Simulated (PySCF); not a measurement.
Estimate the missing entries of this data sheet.

Compound: Fe(CO)5, C5FeO5 (singlet state).
Bonds: Fe1–C2, Fe1–C4, Fe1–C6, Fe1–C8, Fe1–C10, C2–O3, C4–O5, C6–O7, C8–O9, C10–O11.

```tsv
property	level	value
point group	PBE0-D3(BJ)/def2-SVP	D3h
rotational constants A, B, C	PBE0-D3(BJ)/def2-SVP	?
dipole moment	PBE0/pcSseg-1 (pcSseg-2 on Fe)	?
HOMO energy	PBE0/pcSseg-1 (pcSseg-2 on Fe)	-7.41 eV
LUMO energy	PBE0/pcSseg-1 (pcSseg-2 on Fe)	?
13C chemical shifts (computed TMS as zero) by class	GIAO PBE0/pcSseg-1 (pcSseg-2 on Fe)	233.8 (C2/C4/C6/C8/C10) ppm
```

Gas-phase values; electronic properties from PySCF, density fitting. Geometry: PBE0-D3(BJ)/def2-SVP; no solvent or vibrations. NMR classes are plain means over equivalent atoms (diastereotopic ones count apart unless rotation or inversion swaps them), as if these changed places fast; in this geometry the members of some classes differ.

Problem. Give the dipole moment.

Solution. 0.00 D.

Problem. Give the rotational constants A, B, C.

Solution. 0.958, 0.822, 0.816 GHz.

Problem. Give the LUMO energy.

Solution. -1.26 eV.

The rotational constants are those of a prolate symmetric top; the small spread among constants that symmetry makes equal is optimisation noise. Point group D3h forbids a permanent dipole, so the rigid molecule has no electric-dipole pure rotational spectrum. With B = h/(8π²I), that is 505.379 GHz u Å² over I, the principal moments of inertia are 527.6, 615.2 and 619.3 u Å² (most abundant isotopes).
The closed-shell solution of the metal species wasn't tested for stability.

Time and hardware: of two timed runs behind this (inputs of 11 atoms), the shorter needed 62 s of wall time and the longer 94 s, on one thread (processor not recorded). Among them: PBE0-D3(BJ)/def2-SVP geometry optimisation, 94 s.
